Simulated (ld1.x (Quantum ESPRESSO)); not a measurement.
Pseudopotential generation for Mn: TM, PBE, scalar-relativistic.

```
Element                 : manganese (Mn)
Generator               : ld1.x (Quantum ESPRESSO) 7.5
Type                    : norm-conserving Troullier–Martins (Kleinman–Bylander form)
Functional              : PBE
Relativity              : scalar-relativistic
Frozen core             : [Ne] 3s2
Valence charge          : 13
Reference configuration : 3p6 3d5 4s1 4p1
Partial waves           : 4s (bound): rc 1.00 bohr; 3p (bound): rc 1.05 bohr; 3d (bound): rc 1.15 bohr
Local potential         : all-electron potential smoothed inside 0.80 bohr (lloc = -2)
Core correction         : Bessel-smoothed model core inside 0.85 bohr
```

Occupied shells without a wave of their own: 4p. They enter only through the test configuration that unscreens the potential, and ld1.x also counts them in the model core charge.

All-electron outer shells of the reference configuration (PBE, scalar-relativistic, ld1.x):

```json
{"shell": "2p", "level (eV)": "-631.74", "outermost node (bohr)": "–", "outermost maximum (bohr)": "0.19"}
{"shell": "3s", "level (eV)": "-87.51", "outermost node (bohr)": "0.34", "outermost maximum (bohr)": "0.74"}
{"shell": "3p", "level (eV)": "-56.22", "outermost node (bohr)": "0.31", "outermost maximum (bohr)": "0.75"}
{"shell": "3d", "level (eV)": "-8.33", "outermost node (bohr)": "–", "outermost maximum (bohr)": "0.76"}
{"shell": "4s", "level (eV)": "-6.09", "outermost node (bohr)": "1.05", "outermost maximum (bohr)": "2.47"}
{"shell": "4p", "level (eV)": "-2.12", "outermost node (bohr)": "1.16", "outermost maximum (bohr)": "3.30"}
```

Question: Does this generation succeed?

Answer: No. ld1.x (Quantum ESPRESSO) 7.5 stopped with "run_pseudo: Errors in PS-KS equation": the pseudo-atom solver did not find the valence states with the expected number of nodes, which is the usual sign of a ghost state. The 4s radius of 1.00 bohr lies inside the outermost node of the all-electron wave at 1.05 bohr. Before that it printed "Warning: n=1, l=0 expected 0 nodes, found 3".

Timing: the run behind this lasted 1.1 s of wall time on one thread (processor not recorded).
